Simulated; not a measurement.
Cn I, configuration [Rn] 5f14 6d9 7s2 7p1 (a chosen configuration; the ground configuration is not known).

Method: Dirac Kohn-Sham, PBE, spin-unpolarised, spherical densities, finite nucleus; open shells fill j = l - 1/2 first; Fermi nuclear charge, rms radius 6.07 fm (estimated from 0.836 A^(1/3) + 0.57 fm); computed with a radial shooting solver on a logarithmic mesh with Libxc functionals.

Energy parts (hartree):
total: -47355.8215
kinetic: 67577.2419
electron-nucleus: -131124.3981
Hartree: 16894.4350
exchange-correlation: -703.1003

Orbitals (lengths in bohr, moments of r in powers of bohr):
\begin{tabular}{lrrrr}
orbital & occ. & eigenvalue (hartree) & <r> & <r^4> \\ \hline
1s1/2 & 2 & -7031.532 & 0.009826 & 6.254e-08 \\
2s1/2 & 2 & -1428.288 & 0.04028 & 7.492e-06 \\
2p1/2 & 2 & -1392.993 & 0.03121 & 3.885e-06 \\
2p3/2 & 4 & -994.6096 & 0.04461 & 0.00001173 \\
3s1/2 & 2 & -382.3651 & 0.1068 & 0.0002704 \\
3p1/2 & 2 & -364.7101 & 0.09862 & 0.0002172 \\
3p3/2 & 4 & -268.4544 & 0.1225 & 0.0004808 \\
3d3/2 & 4 & -240.3785 & 0.1044 & 0.0002891 \\
3d5/2 & 6 & -223.9270 & 0.1109 & 0.0003533 \\
4s1/2 & 2 & -108.9906 & 0.2292 & 0.005082 \\
4p1/2 & 2 & -100.2789 & 0.2246 & 0.004879 \\
4p3/2 & 4 & -72.88132 & 0.2681 & 0.009654 \\
4d3/2 & 4 & -59.23858 & 0.2595 & 0.009142 \\
4d5/2 & 6 & -54.81223 & 0.2710 & 0.01077 \\
4f5/2 & 6 & -36.90842 & 0.2503 & 0.008818 \\
4f7/2 & 8 & -35.60721 & 0.2557 & 0.009514 \\
5s1/2 & 2 & -28.13319 & 0.4539 & 0.07389 \\
5p1/2 & 2 & -24.22958 & 0.4610 & 0.08049 \\
5p3/2 & 4 & -16.40382 & 0.5467 & 0.1583 \\
5d3/2 & 4 & -10.69498 & 0.5783 & 0.2102 \\
5d5/2 & 6 & -9.58700 & 0.6040 & 0.2500 \\
5f5/2 & 6 & -2.86988 & 0.7028 & 0.5519 \\
5f7/2 & 8 & -2.63773 & 0.7197 & 0.6108 \\
6s1/2 & 2 & -5.04848 & 0.9302 & 1.303 \\
6p1/2 & 2 & -3.64556 & 0.9928 & 1.745 \\
6p3/2 & 4 & -2.02869 & 1.228 & 4.180 \\
6d3/2 & 4 & -0.45650 & 1.631 & 16.58 \\
6d5/2 & 5 & -0.33410 & 1.772 & 24.49 \\
7s1/2 & 2 & -0.39617 & 2.397 & 66.85 \\
7p1/2 & 1 & -0.13644 & 3.145 & 242.4 \\
7p3/2 & 0 & -0.04160 & 4.846 & 1549 \\
\end{tabular}

The highest occupied level is 7p1/2 at -3.713 eV. The electron density at the nucleus is 3.499e+07 e/bohr^3. Summed over all electrons, <r^2> = 83.43 bohr^2, which gives a Langevin (diamagnetic) susceptibility term of -66.1 x 10^-6 cm^3/mol.

The calculation behind this took 0.3 s (wall time) on one thread (processor not recorded).
